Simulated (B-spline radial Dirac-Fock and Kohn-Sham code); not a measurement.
## Magnetic form factor of the 4f shell of Fr⁴⁰⁺

System: francium as Fr⁴⁰⁺, configuration [Kr] 4d10 4f1.

Method: configuration-average Dirac-Fock orbitals. Computed with an atomic code on a B-spline grid. ⟨j_K⟩ is the integral of the 4f radial density with the spherical Bessel function j_K(4πsr), s = sin θ/λ.

Hund's rules give S = 1/2, L = 3, J = 5/2 for 4f1, so g = 0.857, and the dipole approximation is F = ⟨j0⟩ + C₂⟨j2⟩ with C₂ = (2 − g)/g = 1.333.

```
s (Å⁻¹)    ⟨j0⟩    ⟨j2⟩    ⟨j4⟩    ⟨j6⟩  F (dipole)
      0  1.0000  0.0000  0.0000  0.0000      1.0000
   0.05  0.9978  0.0009  0.0000  0.0000      0.9990
    0.1  0.9911  0.0035  0.0000  0.0000      0.9959
   0.15  0.9801  0.0079  0.0000  0.0000      0.9907
    0.2  0.9650  0.0139  0.0001  0.0000      0.9835
   0.25  0.9458  0.0215  0.0002  0.0000      0.9744
    0.3  0.9228  0.0304  0.0004  0.0000      0.9633
   0.35  0.8963  0.0406  0.0007  0.0000      0.9504
    0.4  0.8666  0.0518  0.0011  0.0000      0.9357
   0.45  0.8341  0.0639  0.0018  0.0000      0.9194
    0.5  0.7992  0.0767  0.0026  0.0001      0.9015
    0.6  0.7233  0.1035  0.0051  0.0002      0.8614
    0.7  0.6422  0.1306  0.0088  0.0004      0.8164
    0.8  0.5590  0.1564  0.0138  0.0008      0.7676
    0.9  0.4764  0.1796  0.0203  0.0014      0.7159
      1  0.3968  0.1992  0.0280  0.0024      0.6625
    1.1  0.3223  0.2145  0.0368  0.0038      0.6084
    1.2  0.2543  0.2251  0.0465  0.0057      0.5544
    1.4  0.1409  0.2321  0.0669  0.0112      0.4504
    1.6  0.0588  0.2226  0.0864  0.0189      0.3556
```

Radial moments of the shell: ⟨r²⟩ = 0.1209, ⟨r⁴⟩ = 0.02314, ⟨r⁶⟩ = 0.006451 in powers of bohr.
